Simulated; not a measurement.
Cartesian coordinates (Å):
```xyz
6

O      1.0888     0.3245     0.0428
C     -0.1642     0.4813     0.0473
O     -1.0630    -0.4003    -0.0504
H      1.4381    -0.5822    -0.0459
H     -0.5144     1.5080     0.1483
H     -0.7854    -1.3312    -0.1421
```
Charge +2, spin multiplicity 2.

These are frozen-core CCSD(T)/cc-pVTZ // PBE0-D4/def2-TZVP in values and carry that method's errors. The geometry is that of the parent, protonated formic acid, before the electron was removed. The unrestricted Hartree–Fock reference is spin-contaminated: ⟨S²⟩ = 1.00, well above the value for a pure doublet.

```yaml
HF energy: -188.41711 Ha
MP2 correlation energy: -0.54331 Ha
```

Task: Estimate the CCSD correlation energy, the (T) correction, the total energy and the T1 diagnostic.

Result: 
```json
{
  "CCSD correlation energy": "-0.58142 Ha",
  "(T) correction": "-0.02262 Ha",
  "CCSD(T) total energy": "-189.02115 Ha",
  "T1 diagnostic": "0.035"
}
```
